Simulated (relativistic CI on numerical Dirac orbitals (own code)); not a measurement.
## Level scheme of Fl²⁵⁺

These numbers are calculated, not measured: Dirac-Coulomb-Breit CI, orbitals from a KLI potential per configuration, a model potential for QED, unscaled Slater integrals (own radial code, finite nucleus).

Configuration list (outside the closed core [Xe] 4f14 5d10): 5f8 6s2 6p, 5f10 6s, 5f8 6s2 7s, 5f8 6s2 8s. The list is cut by size and lacks configurations that can hold low levels.

```csv
No.,Configuration,Term,J,E (eV),%,Next component (%),jj configuration (%)
41,5f10(3G) 6s,4G,11/2,12.7168,46,27 6F,5f7/2^4 6s (92)
42,5f8(3F) 6p,4D°,7/2,12.9514,16,15 6D°,5f5/2^4 5f7/2^4 6p1/2 (53)
43,5f8(3F) 6p,4F°,3/2,12.9624,27,20 2D°,5f5/2^5 5f7/2^3 6p1/2 (79)
44,5f8(3I) 6p,2I°,13/2,13.1017,19,18 4I°,5f5/2^5 5f7/2^3 6p1/2 (94)
45,5f8 6s2 6p,4H°,9/2,13.4056,13,13 4G°,5f5/2^5 5f7/2^3 6p1/2 (49)
46,5f8(7F) 6p,6F°,5/2,13.5385,15,15 8G°,5f5/2^4 5f7/2^4 6p1/2 (42)
47,5f8(3D) 6p,4F°,3/2,13.6326,20,12 4D°,5f5/2^5 5f7/2^3 6p1/2 (54)
48,5f8(3H) 6p,4I°,9/2,13.7430,23,22 2H°,5f5/2^5 5f7/2^3 6p1/2 (79)
49,5f10(3P) 6s,4P,5/2,13.7607,27,24 4D,5f7/2^4 6s (94)
50,5f8 6s2 6p,4I°,13/2,13.9989,16,14 4H°,5f5/2^5 5f7/2^3 6p1/2 (75)
51,5f8(3H) 6p,4G°,11/2,14.0404,16,12 4H°,5f5/2^5 5f7/2^3 6p1/2 (50)
52,5f8 6s2 6p,4H°,11/2,14.2739,15,12 6G°,5f5/2^5 5f7/2^3 6p1/2 (61)
53,5f10(3H) 6s,4H,13/2,14.3621,42,32 6G,5f7/2^4 6s (80)
54,5f8(3G) 6p,4F°,9/2,14.4382,21,15 2G°,5f5/2^5 5f7/2^3 6p1/2 (54)
55,5f8(3K) 6p,4K°,17/2,14.5680,19,19 2L°,5f5/2^5 5f7/2^3 6p1/2 (86)
56,5f8(3K) 6p,4I°,15/2,14.5768,22,19 4K°,5f5/2^5 5f7/2^3 6p1/2 (88)
57,5f10(3G) 6s,2G,9/2,14.6590,22,22 4G,5f7/2^4 6s (90)
58,5f10(1D) 6s,2D,3/2,14.7306,31,22 4D,5f7/2^4 6s (95)
59,5f8(5P) 6p,4P°,5/2,14.7570,18,14 4D°,5f5/2^5 5f7/2^3 6p1/2 (88)
60,5f8(5D) 6p,4D°,7/2,14.9001,19,15 4F°,5f5/2^5 5f7/2^3 6p1/2 (86)
61,5f8(3P) 6p,4P°,3/2,14.9444,17,14 6G°,5f5/2^4 5f7/2^4 6p1/2 (48)
62,5f8(5F) 6p,4D°,1/2,15.0603,20,19 2P°,5f5/2^4 5f7/2^4 6p1/2 (52)
63,5f8(3H) 6p,2G°,7/2,15.0677,22,16 4H°,5f5/2^5 5f7/2^3 6p1/2 (87)
64,5f8(5H) 6p,6G°,13/2,15.1425,17,14 4H°,5f5/2^4 5f7/2^4 6p1/2 (78)
65,5f8 6s2 6p,4G°,11/2,15.2611,16,13 2H°,5f5/2^5 5f7/2^3 6p1/2 (65)
66,5f8(3P) 6p,4D°,1/2,15.3127,43,23 6F°,5f5/2^5 5f7/2^3 6p1/2 (41)
67,5f8(3H) 6p,4H°,9/2,15.4361,14,13 4G°,5f5/2^5 5f7/2^3 6p1/2 (64)
68,5f10(3F) 6s,4F,9/2,15.4793,50,25 6F,5f7/2^4 6s (85)
69,5f8(3P) 6p,2D°,5/2,15.6615,21,18 4D°,5f5/2^4 5f7/2^4 6p1/2 (54)
70,5f8(5H) 6p,4I°,15/2,15.9587,22,14 6M°,5f5/2^4 5f7/2^4 6p1/2 (91)
71,5f8(3D) 6p,4F°,3/2,15.9742,20,17 4D°,5f5/2^5 5f7/2^3 6p1/2 (74)
72,5f10(3F) 6s,4F,9/2,16.2994,37,22 2G,5f7/2^4 6s (90)
73,5f10(3H) 6s,4H,11/2,16.4241,24,18 6I,5f7/2^4 6s (70)
74,5f8(5L) 6p,6L°,17/2,16.4627,17,17 4K°,5f5/2^4 5f7/2^4 6p1/2 (88)
75,5f8(3I) 6p,4I°,15/2,16.5088,22,19 2K°,5f5/2^5 5f7/2^3 6p1/2 (84)
76,5f8(3G) 6p,4F°,9/2,16.5346,15,13 6F°,5f5/2^4 5f7/2^4 6p1/2 (66)
77,5f8(5L) 6p,4M°,19/2,16.5817,19,15 2N°,5f5/2^4 5f7/2^4 6p1/2 (90)
78,5f8(3I) 6p,4H°,13/2,16.6362,22,17 2I°,5f5/2^5 5f7/2^3 6p1/2 (81)
79,5f8(1F) 6p,2G°,7/2,16.7079,24,22 4G°,5f5/2^5 5f7/2^3 6p1/2 (79)
80,5f8(1S) 6p,2P°,1/2,16.7435,34,21 4D°,5f5/2^5 5f7/2^3 6p1/2 (59)
81,5f8 6s2 6p,4F°,7/2,16.8884,13,12 6H°,5f5/2^4 5f7/2^4 6p1/2 (73)
82,5f8 6s2 6p,4I°,13/2,17.0241,14,13 2K°,5f5/2^4 5f7/2^4 6p1/2 (65)
83,5f8(3H) 6p,4G°,11/2,17.0294,17,14 2H°,5f5/2^4 5f7/2^4 6p1/2 (79)
84,5f10(1G) 6s,2G,7/2,17.0455,20,19 4H,5f7/2^4 6s (78)
85,5f8(5L) 6p,4M°,21/2,17.0758,21,19 4Q°,5f5/2^4 5f7/2^4 6p1/2 (95)
86,5f8(3D) 6p,4F°,3/2,17.1436,54,20 2D°,5f5/2^5 5f7/2^3 6p1/2 (80)
87,5f10(5I) 6s,6I,15/2,17.1834,56,19 4I,5f5/2^5 5f7/2^5 6s (79)
88,5f8(5I) 6p,6K°,9/2,17.2310,18,15 4I°,5f5/2^4 5f7/2^4 6p1/2 (86)
89,5f8 6s2 6p,4H°,13/2,17.3381,12,12 2I°,5f5/2^4 5f7/2^4 6p1/2 (62)
90,5f8(3F) 6p,4F°,5/2,17.3470,20,16 4D°,5f5/2^5 5f7/2^3 6p1/2 (76)
91,5f10(3F) 6s,4F,7/2,17.4301,22,20 2F,5f7/2^4 6s (81)
92,5f8(1I) 6p,2H°,11/2,17.5975,16,13 4I°,5f5/2^4 5f7/2^4 6p1/2 (52)
93,5f8(3G) 6p,4H°,9/2,17.8120,17,17 4I°,5f5/2^4 5f7/2^4 6p1/2 (59)
94,5f8(3G) 6p,4H°,7/2,17.8635,17,14 4G°,5f5/2^4 5f7/2^4 6p1/2 (51)
95,5f8 6s2 6p,2D°,5/2,17.8978,14,12 2F°,5f5/2^4 5f7/2^4 6p1/2 (69)
96,5f10(5I) 6s,6I,13/2,18.0747,49,19 6G,5f5/2^5 5f7/2^5 6s (84)
97,5f8(5H) 6p,6I°,7/2,18.0771,31,21 4H°,5f5/2^4 5f7/2^4 6p1/2 (88)
98,5f8(5I) 6p,6H°,15/2,18.2018,14,14 4K°,5f5/2^4 5f7/2^4 6p1/2 (92)
99,5f8(3I) 6p,4K°,11/2,18.2437,11,11 4G°,5f5/2^4 5f7/2^4 6p1/2 (82)
100,5f10(5S) 6s,6S,5/2,18.3022,22,20 2D,5f7/2^4 6s (63)
101,5f8(3D) 6p,4D°,1/2,18.3558,26,22 6D°,5f5/2^4 5f7/2^4 6p1/2 (48)
102,5f8(3F) 6p,4G°,5/2,18.3798,26,17 4F°,5f5/2^5 5f7/2^3 6p1/2 (59)
103,5f8(3O) 6p,4O°,23/2,18.4449,27,23 2O°,5f5/2^4 5f7/2^4 6p1/2 (99)
104,5f8(3H) 6p,4G°,11/2,18.6025,16,16 4H°,5f5/2^4 5f7/2^4 6p1/2 (72)
105,5f8(3I) 6p,4H°,13/2,18.6182,17,12 6K°,5f5/2^4 5f7/2^4 6p1/2 (92)
106,5f8(1L) 6p,2M°,17/2,18.6279,14,13 4L°,5f5/2^4 5f7/2^4 6p1/2 (95)
107,5f8(1G) 6p,2H°,9/2,18.8236,21,18 4I°,5f5/2^5 5f7/2^3 6p1/2 (54)
108,5f8(3O) 6p,2Q°,25/2,18.8581,39,23 2R°,5f5/2^4 5f7/2^4 6p1/2 (99)
109,5f8(5K) 6p,4L°,19/2,18.8614,22,17 4N°,5f5/2^4 5f7/2^4 6p1/2 (97)
110,5f8 6s2 6p,4G°,7/2,18.8631,15,15 4F°,5f5/2^4 5f7/2^4 6p1/2 (65)
```

Energies count from the lowest computed level; ° marks odd parity. Percentages are summed over parent terms; the parents shown are those of the largest component, closed shells are left out there. Filled j subshells are mostly left out of the jj labels.

The mean weight of the leading LS term, summed over parents, in these 70 levels is 23 %, and that of the leading jj configuration (from the same eigenvectors) 74 %, so jj coupling describes them better and the LS labels are nominal.

At this charge transitions that keep the count of f electrons are usually good to a few per cent. Terms inside the open d or f shell come out 10 to 20 % too wide with unscaled integrals. Levels that differ in their count of f electrons can be misplaced by several ten thousand cm⁻¹, since the correlation energy of f electrons is missing or only estimated; rates across such gaps can be off by orders of magnitude.

LS names give the leading component of a level, which can be under half, so a name can repeat, a term be missing and a line seem to break the LS rules.

Cost: the run behind this took 3.7 s on one thread (processor not recorded).
